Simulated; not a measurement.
**Molecular dynamics of C2H8AlCl**

The input (input.yaml):

```yaml
crystal:
  periodic: [false, false, false]
  atoms:
    - { symbol: Al, position_ang: [-0.815, 0.8089, 0.8819] }
    - { symbol: C, position_ang: [0.5235, 0.0644, -0.8246] }
    - { symbol: C, position_ang: [0.1078, -1.2948, -0.251] }
    - { symbol: H, position_ang: [-0.9443, 0.0336, 2.2065] }
    - { symbol: H, position_ang: [-2.093, 1.2855, 0.1731] }
    - { symbol: H, position_ang: [0.7974, 1.1403, 0.0172] }
    - { symbol: Cl, position_ang: [1.1001, 2.561, 1.0166] }
    - { symbol: H, position_ang: [-0.1673, 0.3693, -1.6196] }
    - { symbol: H, position_ang: [1.5096, -0.032, -1.2786] }
    - { symbol: H, position_ang: [0.1887, -2.0727, -1.0084] }
    - { symbol: H, position_ang: [-0.9393, -1.2882, 0.0891] }
    - { symbol: H, position_ang: [0.7317, -1.5753, 0.5977] }
magnetization:
  spin_polarized: true
basis:
  gaussian: { orbitals: "6-31G" }
hamiltonian:
  xc: pbe0
md:
  timestep: 0.5
  n_steps: 150
  ensemble: nve
  temperature: 300.0
  initial_velocities: maxwell_boltzmann
  seed: 172756
```

Run as:

```bash
$ dft run input.yaml --threads 1 --pin off --max-ram 2048MiB --backend cpu --events-out ev --progress --plain --runs-dir out
```

It starts from a rough guess of a transition structure, not a stationary point.

Output, in part (one step line in 2, the closing report, with atoms numbered from 0):

```
md step     0: t =     0.00 fs  T =   300.0 K  F+E_penalty+E_count = -21311.16335007 eV  E_kin = 0.387780 eV  conserved = -21310.77557007 eV  (24 SCF iters)
md step     2: t =     1.00 fs  T =   323.2 K  F+E_penalty+E_count = -21311.19261911 eV  E_kin = 0.417823 eV  conserved = -21310.77479660 eV  (24 SCF iters)
md step     4: t =     2.00 fs  T =   408.8 K  F+E_penalty+E_count = -21311.30267205 eV  E_kin = 0.528372 eV  conserved = -21310.77429966 eV  (25 SCF iters)
md step     6: t =     3.00 fs  T =   573.7 K  F+E_penalty+E_count = -21311.51769342 eV  E_kin = 0.741619 eV  conserved = -21310.77607459 eV  (25 SCF iters)
md step     8: t =     4.00 fs  T =   736.2 K  F+E_penalty+E_count = -21311.73278254 eV  E_kin = 0.951568 eV  conserved = -21310.78121431 eV  (27 SCF iters)
md step    10: t =     5.00 fs  T =   700.9 K  F+E_penalty+E_count = -21311.69014965 eV  E_kin = 0.905986 eV  conserved = -21310.78416406 eV  (25 SCF iters)
md step    12: t =     6.00 fs  T =   452.5 K  F+E_penalty+E_count = -21311.35770169 eV  E_kin = 0.584837 eV  conserved = -21310.77286428 eV  (26 SCF iters)
md step    14: t =     7.00 fs  T =   442.1 K  F+E_penalty+E_count = -21311.34402438 eV  E_kin = 0.571415 eV  conserved = -21310.77260969 eV  (24 SCF iters)
md step    16: t =     8.00 fs  T =   696.7 K  F+E_penalty+E_count = -21311.68239943 eV  E_kin = 0.900587 eV  conserved = -21310.78181280 eV  (23 SCF iters)
md step    18: t =     9.00 fs  T =   835.2 K  F+E_penalty+E_count = -21311.86000807 eV  E_kin = 1.079586 eV  conserved = -21310.78042190 eV  (25 SCF iters)
md step    20: t =    10.00 fs  T =   815.6 K  F+E_penalty+E_count = -21311.83266953 eV  E_kin = 1.054287 eV  conserved = -21310.77838215 eV  (25 SCF iters)
md step    22: t =    11.00 fs  T =   710.7 K  F+E_penalty+E_count = -21311.69512763 eV  E_kin = 0.918606 eV  conserved = -21310.77652212 eV  (24 SCF iters)
md step    24: t =    12.00 fs  T =   602.8 K  F+E_penalty+E_count = -21311.55378675 eV  E_kin = 0.779243 eV  conserved = -21310.77454385 eV  (24 SCF iters)
md step    26: t =    13.00 fs  T =   581.8 K  F+E_penalty+E_count = -21311.52542468 eV  E_kin = 0.751986 eV  conserved = -21310.77343859 eV  (25 SCF iters)
md step    28: t =    14.00 fs  T =   698.1 K  F+E_penalty+E_count = -21311.67636486 eV  E_kin = 0.902344 eV  conserved = -21310.77402103 eV  (24 SCF iters)
md step    30: t =    15.00 fs  T =   921.8 K  F+E_penalty+E_count = -21311.96861116 eV  E_kin = 1.191539 eV  conserved = -21310.77707257 eV  (24 SCF iters)
md step    32: t =    16.00 fs  T =  1109.5 K  F+E_penalty+E_count = -21312.21734876 eV  E_kin = 1.434142 eV  conserved = -21310.78320654 eV  (24 SCF iters)
md step    34: t =    17.00 fs  T =  1025.6 K  F+E_penalty+E_count = -21312.11123691 eV  E_kin = 1.325650 eV  conserved = -21310.78558703 eV  (24 SCF iters)
md step    36: t =    18.00 fs  T =   706.0 K  F+E_penalty+E_count = -21311.68295178 eV  E_kin = 0.912541 eV  conserved = -21310.77041034 eV  (23 SCF iters)
md step    38: t =    19.00 fs  T =   751.7 K  F+E_penalty+E_count = -21311.74330424 eV  E_kin = 0.971708 eV  conserved = -21310.77159597 eV  (24 SCF iters)
md step    40: t =    20.00 fs  T =  1133.3 K  F+E_penalty+E_count = -21312.24988508 eV  E_kin = 1.464885 eV  conserved = -21310.78500044 eV  (25 SCF iters)
md step    42: t =    21.00 fs  T =  1285.4 K  F+E_penalty+E_count = -21312.44489575 eV  E_kin = 1.661523 eV  conserved = -21310.78337299 eV  (24 SCF iters)
md step    44: t =    22.00 fs  T =  1161.8 K  F+E_penalty+E_count = -21312.27975206 eV  E_kin = 1.501798 eV  conserved = -21310.77795377 eV  (24 SCF iters)
md step    46: t =    23.00 fs  T =   973.3 K  F+E_penalty+E_count = -21312.03255542 eV  E_kin = 1.258124 eV  conserved = -21310.77443150 eV  (24 SCF iters)
md step    48: t =    24.00 fs  T =   882.7 K  F+E_penalty+E_count = -21311.91442577 eV  E_kin = 1.141033 eV  conserved = -21310.77339284 eV  (24 SCF iters)
md step    50: t =    25.00 fs  T =   945.0 K  F+E_penalty+E_count = -21311.99550997 eV  E_kin = 1.221510 eV  conserved = -21310.77399993 eV  (24 SCF iters)
md step    52: t =    26.00 fs  T =  1131.2 K  F+E_penalty+E_count = -21312.23835309 eV  E_kin = 1.462242 eV  conserved = -21310.77611084 eV  (24 SCF iters)
md step    54: t =    27.00 fs  T =  1335.7 K  F+E_penalty+E_count = -21312.50730646 eV  E_kin = 1.726566 eV  conserved = -21310.78074080 eV  (24 SCF iters)
md step    56: t =    28.00 fs  T =  1359.5 K  F+E_penalty+E_count = -21312.54287771 eV  E_kin = 1.757330 eV  conserved = -21310.78554754 eV  (24 SCF iters)
md step    58: t =    29.00 fs  T =  1084.6 K  F+E_penalty+E_count = -21312.17944798 eV  E_kin = 1.401968 eV  conserved = -21310.77748047 eV  (24 SCF iters)
md step    60: t =    30.00 fs  T =   917.9 K  F+E_penalty+E_count = -21311.95395031 eV  E_kin = 1.186457 eV  conserved = -21310.76749344 eV  (24 SCF iters)
md step    62: t =    31.00 fs  T =  1198.4 K  F+E_penalty+E_count = -21312.33077107 eV  E_kin = 1.549060 eV  conserved = -21310.78171060 eV  (23 SCF iters)
md step    64: t =    32.00 fs  T =  1413.8 K  F+E_penalty+E_count = -21312.61267538 eV  E_kin = 1.827459 eV  conserved = -21310.78521669 eV  (24 SCF iters)
md step    66: t =    33.00 fs  T =  1308.7 K  F+E_penalty+E_count = -21312.47106399 eV  E_kin = 1.691674 eV  conserved = -21310.77938986 eV  (23 SCF iters)
md step    68: t =    34.00 fs  T =  1074.8 K  F+E_penalty+E_count = -21312.16443156 eV  E_kin = 1.389266 eV  conserved = -21310.77516523 eV  (24 SCF iters)
md step    70: t =    35.00 fs  T =   902.3 K  F+E_penalty+E_count = -21311.94001167 eV  E_kin = 1.166309 eV  conserved = -21310.77370262 eV  (24 SCF iters)
md step    72: t =    36.00 fs  T =   869.0 K  F+E_penalty+E_count = -21311.89684777 eV  E_kin = 1.123210 eV  conserved = -21310.77363794 eV  (25 SCF iters)
md step    74: t =    37.00 fs  T =   978.5 K  F+E_penalty+E_count = -21312.03970228 eV  E_kin = 1.264844 eV  conserved = -21310.77485796 eV  (24 SCF iters)
md step    76: t =    38.00 fs  T =  1167.0 K  F+E_penalty+E_count = -21312.28688605 eV  E_kin = 1.508425 eV  conserved = -21310.77846056 eV  (24 SCF iters)
md step    78: t =    39.00 fs  T =  1269.5 K  F+E_penalty+E_count = -21312.42497612 eV  E_kin = 1.640955 eV  conserved = -21310.78402108 eV  (24 SCF iters)
md step    80: t =    40.00 fs  T =  1094.3 K  F+E_penalty+E_count = -21312.19686344 eV  E_kin = 1.414551 eV  conserved = -21310.78231213 eV  (24 SCF iters)
md step    82: t =    41.00 fs  T =   822.7 K  F+E_penalty+E_count = -21311.83201258 eV  E_kin = 1.063391 eV  conserved = -21310.76862145 eV  (25 SCF iters)
md step    84: t =    42.00 fs  T =   956.3 K  F+E_penalty+E_count = -21312.01252432 eV  E_kin = 1.236161 eV  conserved = -21310.77636297 eV  (24 SCF iters)
md step    86: t =    43.00 fs  T =  1235.4 K  F+E_penalty+E_count = -21312.38203506 eV  E_kin = 1.596885 eV  conserved = -21310.78515051 eV  (24 SCF iters)
md step    88: t =    44.00 fs  T =  1247.5 K  F+E_penalty+E_count = -21312.39291256 eV  E_kin = 1.612532 eV  conserved = -21310.78038012 eV  (23 SCF iters)
md step    90: t =    45.00 fs  T =  1102.7 K  F+E_penalty+E_count = -21312.20143468 eV  E_kin = 1.425343 eV  conserved = -21310.77609182 eV  (23 SCF iters)
md step    92: t =    46.00 fs  T =   982.4 K  F+E_penalty+E_count = -21312.04451371 eV  E_kin = 1.269863 eV  conserved = -21310.77465081 eV  (24 SCF iters)
md step    94: t =    47.00 fs  T =   962.2 K  F+E_penalty+E_count = -21312.01786181 eV  E_kin = 1.243788 eV  conserved = -21310.77407413 eV  (24 SCF iters)
md step    96: t =    48.00 fs  T =  1067.4 K  F+E_penalty+E_count = -21312.15408736 eV  E_kin = 1.379678 eV  conserved = -21310.77440890 eV  (24 SCF iters)
md step    98: t =    49.00 fs  T =  1274.7 K  F+E_penalty+E_count = -21312.42450760 eV  E_kin = 1.647649 eV  conserved = -21310.77685897 eV  (24 SCF iters)
md step   100: t =    50.00 fs  T =  1467.0 K  F+E_penalty+E_count = -21312.67806841 eV  E_kin = 1.896255 eV  conserved = -21310.78181356 eV  (24 SCF iters)
md step   102: t =    51.00 fs  T =  1447.0 K  F+E_penalty+E_count = -21312.65469646 eV  E_kin = 1.870442 eV  conserved = -21310.78425433 eV  (24 SCF iters)
md step   104: t =    52.00 fs  T =  1199.3 K  F+E_penalty+E_count = -21312.32420710 eV  E_kin = 1.550162 eV  conserved = -21310.77404468 eV  (24 SCF iters)
md step   106: t =    53.00 fs  T =  1153.9 K  F+E_penalty+E_count = -21312.26301825 eV  E_kin = 1.491516 eV  conserved = -21310.77150184 eV  (24 SCF iters)
md step   108: t =    54.00 fs  T =  1401.7 K  F+E_penalty+E_count = -21312.59445978 eV  E_kin = 1.811862 eV  conserved = -21310.78259811 eV  (24 SCF iters)
md step   110: t =    55.00 fs  T =  1512.8 K  F+E_penalty+E_count = -21312.73759096 eV  E_kin = 1.955498 eV  conserved = -21310.78209319 eV  (24 SCF iters)
md step   112: t =    56.00 fs  T =  1410.3 K  F+E_penalty+E_count = -21312.60120401 eV  E_kin = 1.822929 eV  conserved = -21310.77827490 eV  (24 SCF iters)
md step   114: t =    57.00 fs  T =  1234.4 K  F+E_penalty+E_count = -21312.37130903 eV  E_kin = 1.595574 eV  conserved = -21310.77573545 eV  (24 SCF iters)
md step   116: t =    58.00 fs  T =  1104.4 K  F+E_penalty+E_count = -21312.20154268 eV  E_kin = 1.427518 eV  conserved = -21310.77402505 eV  (24 SCF iters)
md step   118: t =    59.00 fs  T =  1099.5 K  F+E_penalty+E_count = -21312.19485490 eV  E_kin = 1.421183 eV  conserved = -21310.77367195 eV  (24 SCF iters)
md step   120: t =    60.00 fs  T =  1232.0 K  F+E_penalty+E_count = -21312.36812980 eV  E_kin = 1.592444 eV  conserved = -21310.77568554 eV  (25 SCF iters)
md step   122: t =    61.00 fs  T =  1404.7 K  F+E_penalty+E_count = -21312.59612264 eV  E_kin = 1.815735 eV  conserved = -21310.78038749 eV  (25 SCF iters)
md step   124: t =    62.00 fs  T =  1421.3 K  F+E_penalty+E_count = -21312.62112268 eV  E_kin = 1.837199 eV  conserved = -21310.78392411 eV  (25 SCF iters)
md step   126: t =    63.00 fs  T =  1199.9 K  F+E_penalty+E_count = -21312.32750097 eV  E_kin = 1.551023 eV  conserved = -21310.77647769 eV  (24 SCF iters)
md step   128: t =    64.00 fs  T =  1079.6 K  F+E_penalty+E_count = -21312.16644691 eV  E_kin = 1.395518 eV  conserved = -21310.77092941 eV  (25 SCF iters)
md step   130: t =    65.00 fs  T =  1257.4 K  F+E_penalty+E_count = -21312.40600450 eV  E_kin = 1.625294 eV  conserved = -21310.78071059 eV  (25 SCF iters)
md step   132: t =    66.00 fs  T =  1378.6 K  F+E_penalty+E_count = -21312.56392535 eV  E_kin = 1.781923 eV  conserved = -21310.78200262 eV  (25 SCF iters)
md step   134: t =    67.00 fs  T =  1303.8 K  F+E_penalty+E_count = -21312.46449402 eV  E_kin = 1.685320 eV  conserved = -21310.77917416 eV  (25 SCF iters)
md step   136: t =    68.00 fs  T =  1124.4 K  F+E_penalty+E_count = -21312.22991573 eV  E_kin = 1.453380 eV  conserved = -21310.77653598 eV  (25 SCF iters)
md step   138: t =    69.00 fs  T =   958.0 K  F+E_penalty+E_count = -21312.01246124 eV  E_kin = 1.238264 eV  conserved = -21310.77419693 eV  (25 SCF iters)
md step   140: t =    70.00 fs  T =   909.4 K  F+E_penalty+E_count = -21311.94877565 eV  E_kin = 1.175430 eV  conserved = -21310.77334534 eV  (24 SCF iters)
md step   142: t =    71.00 fs  T =  1014.9 K  F+E_penalty+E_count = -21312.08684166 eV  E_kin = 1.311890 eV  conserved = -21310.77495123 eV  (27 SCF iters)
md step   144: t =    72.00 fs  T =  1197.1 K  F+E_penalty+E_count = -21312.32654498 eV  E_kin = 1.547369 eV  conserved = -21310.77917561 eV  (26 SCF iters)
md step   146: t =    73.00 fs  T =  1272.6 K  F+E_penalty+E_count = -21312.42832948 eV  E_kin = 1.644904 eV  conserved = -21310.78342541 eV  (25 SCF iters)
md step   148: t =    74.00 fs  T =  1106.9 K  F+E_penalty+E_count = -21312.21022451 eV  E_kin = 1.430764 eV  conserved = -21310.77946076 eV  (26 SCF iters)
md step   150: t =    75.00 fs  T =   921.4 K  F+E_penalty+E_count = -21311.96211444 eV  E_kin = 1.190969 eV  conserved = -21310.77114523 eV  (25 SCF iters)
Total energy: -21311.96214557 eV, -783.2001630829 hartree
Atom 0 at    -0.839186     1.246891     1.277644 Å, force     1.303925     1.327760    -0.555010 eV/Å
Atom 1 at     0.979536    -0.974482    -1.533932 Å, force    -4.383730    -2.891137    -0.997692 eV/Å
Atom 2 at     0.024375    -1.922258    -0.757411 Å, force     0.624159    -0.319280    -0.045978 eV/Å
Atom 3 at    -0.525742    -0.100114     2.071380 Å, force    -0.024606     0.159104     0.162632 eV/Å
Atom 4 at    -2.067358     1.634964     0.292582 Å, force     0.214832    -0.056076     0.316995 eV/Å
Atom 5 at     1.742227    -0.777456    -0.981112 Å, force     5.044169     1.763343     4.291511 eV/Å
Atom 6 at     0.956286     2.937208     1.228212 Å, force    -1.489599    -1.403871     0.120442 eV/Å
Atom 7 at     0.474790    -0.105277    -1.770758 Å, force    -1.165535     2.189700    -0.561589 eV/Å
Atom 8 at     1.465833    -1.293392    -2.408196 Å, force    -0.069049    -1.318025    -1.717320 eV/Å
Atom 9 at    -0.878562    -2.158332    -1.279842 Å, force    -0.865016     0.198728    -0.701804 eV/Å
Atom 10 at    -0.273935    -1.521294     0.223176 Å, force     0.156818     0.287085    -0.206246 eV/Å
Atom 11 at     0.411493    -2.917634    -0.518981 Å, force     0.653633     0.062669    -0.105941 eV/Å
Dipole moment:    -0.574168    -0.599511     0.042908 e Å
```

All steps were run. The conserved energy stayed within 0.87 meV per atom of its start (net change 0.37 meV per atom), so the integration is sound. The system heated up, since it started high on the potential surface and ran downhill. A run of 0.075 ps of so small a system gives no equilibrium averages. The orbitals stay closed-shell, which can raise the energy where a bond breaks towards radicals; this wasn't checked here. Limits of this set-up: no polarisation functions.

The step under study would form Al1–Cl7, C2–H6 and break Al1–C2, H6–Cl7. These pairs go: Al1–Cl7 2.60 → 2.47 Å, C2–H6 1.39 → 0.96 Å, Al1–C2 2.29 → 4.02 Å, H6–Cl7 1.76 → 4.39 Å. In the last frame they stand as after the step (other bonds may differ from the relaxed reactants and products). Also parted: Al1–H6 1.86 → 3.98 Å. It ends as AlClH2 + C2H6. Pairs count as bonded within 1.25 times the sum of covalent radii (0.12 Å more for H–H).

Last frame:

```xyz
12
Properties=species:S:1:pos:R:3
Al -0.839 1.247 1.278
C 0.980 -0.975 -1.534
C 0.024 -1.922 -0.757
H -0.526 -0.100 2.071
H -2.067 1.635 0.293
H 1.742 -0.777 -0.981
Cl 0.956 2.937 1.228
H 0.475 -0.105 -1.771
H 1.466 -1.293 -2.408
H -0.879 -2.158 -1.280
H -0.274 -1.521 0.223
H 0.411 -2.918 -0.519
```

Time of the run: 9 min on 1 thread of Intel(R) Xeon(R) Platinum 8488C (Sapphire Rapids), on a shared host, peak memory 0.22 GiB.
